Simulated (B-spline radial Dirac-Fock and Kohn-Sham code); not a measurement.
**Compton profile of Db**

System: the free dubnium atom, [Rn] 5f14 6d5 (not the ground configuration).

Model: the impulse approximation on Dirac-Fock densities. Program: a radial B-spline solver. pz is in atomic units of momentum; subshell profiles are per electron, for a selection of subshells; open shells are spread over both j values by their weights.

```csv
pz,J total,J 2p3/2,J 3d3/2,J 4d3/2,J 6d5/2
0,11.41,0.0131,0.0205,0.0477,0.514
0.2,11.37,0.0131,0.0205,0.0477,0.513
0.28,11.30,0.0131,0.0205,0.0477,0.507
0.39,11.13,0.0131,0.0205,0.0477,0.484
0.55,10.66,0.0131,0.0205,0.0477,0.417
0.78,9.717,0.0131,0.0205,0.0477,0.294
1.1,8.363,0.0131,0.0205,0.0477,0.157
1.5,7.048,0.0131,0.0205,0.0477,0.0627
2.2,5.751,0.0131,0.0205,0.0476,0.0107
3,4.816,0.0131,0.0205,0.0474,0.00340
4.3,3.388,0.0130,0.0205,0.0462,0.00284
6,2.234,0.0130,0.0204,0.0415,0.000920
8.5,1.546,0.0130,0.0202,0.0282,0.000256
12,0.9725,0.0127,0.0190,0.0107,0.000184
17,0.5295,0.0119,0.0154,0.00251,3.53e-05
24,0.2647,0.0101,0.00898,0.00203,2.05e-05
33,0.1280,0.00705,0.00355,0.00116,1.20e-05
47,0.05209,0.00334,0.000735,0.000272,2.55e-06
66,0.02074,0.00107,0.000102,3.80e-05,< 1e-6
```

J(0) = 11.41. The 6d5/2 subshell gives the largest part, 14 %.

Mean momentum ⟨p⟩ by subshell (a.u.): 1s1/2 148, 2s1/2 52.3, 2p1/2 67.0, 2p3/2 48.4, 3s1/2 25.1, 3p1/2 29.8, 3p3/2 24.2, 3d3/2 29.1, 3d5/2 27.6, 4s1/2 13.5, 4p1/2 15.2, 4p3/2 13.0, 4d3/2 14.7, 4d5/2 14.1, 4f5/2 15.7, 4f7/2 15.5, 5s1/2 7.10, 5p1/2 7.69, 5p3/2 6.60, 5d3/2 6.86, 5d5/2 6.56, 5f5/2 5.82, 5f7/2 5.65, 6s1/2 3.05, 6p1/2 3.12, 6p3/2 2.44, 6d3/2 1.60, 6d5/2 1.43.

Values without a named source are computed, but for edge energies of neutral atoms, which are taken from tables.
